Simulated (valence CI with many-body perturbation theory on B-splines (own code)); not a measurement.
## Basis-set convergence for Sg42+

Computed by configuration interaction combined with many-body perturbation theory (CI+MBPT): four valence electrons over a frozen Dirac-Fock core [Kr] 4d10 4f14, radial functions for each j: 9 s, 9 p, 8 d, 6 f, 3 g, 1 h, with the one-electron correlation potential Σ1, the two-electron term Σ2, the three-electron term Σ3, Breit, model QED; selected CI, second order for the rest, scaled by the run's own slope (own B-spline code, finite nucleus).

The last digits are not significant, and no measured levels were compared; by estimate large intervals hold to a few tenths of a per cent, small ones and those within an open d or f shell to about a per cent. The list stops below the first excitations out of the core. The start configuration was taken from a lighter ion of the sequence.

The reference run has the lowest level (5s^2 5p1/2^2) J=0 and an ionisation energy of 1810.12 eV. Its largest variational space holds 14829 state functions.

Levels are named by their leading jj configuration (3d3/2^4 stands for four electrons in 3d with j = 3/2), which in mixed levels can hold well under half, so a name can repeat and another be missing.

Changed runs:
A. basis 6 s, 6 p, 5 d, 3 f, 1 g
B. basis 5 s, 5 p, 4 d, 2 f

Excitation energies of the reference run in cm⁻¹, and shifts in cm⁻¹:

```tsv
Level	Reference	A	B
(5s^2 5p1/2 5p3/2) J=1	1463570	-203	-458
(5s^2 5p1/2 5p3/2) J=2	1489830	-99	-90
(5s 5p1/2^2 5p3/2) J=2	2254220	-203	-356
(5s 5p1/2^2 5p3/2) J=1	2342210	-44	+109
Ionisation energy (eV)	1810.12	-0.06	-0.15
```

Cost: 3 timed runs behind this took 99 s to 2.3 min of wall time each, on one thread of Arm Neoverse N1. The hosts were shared, so the times are rough.
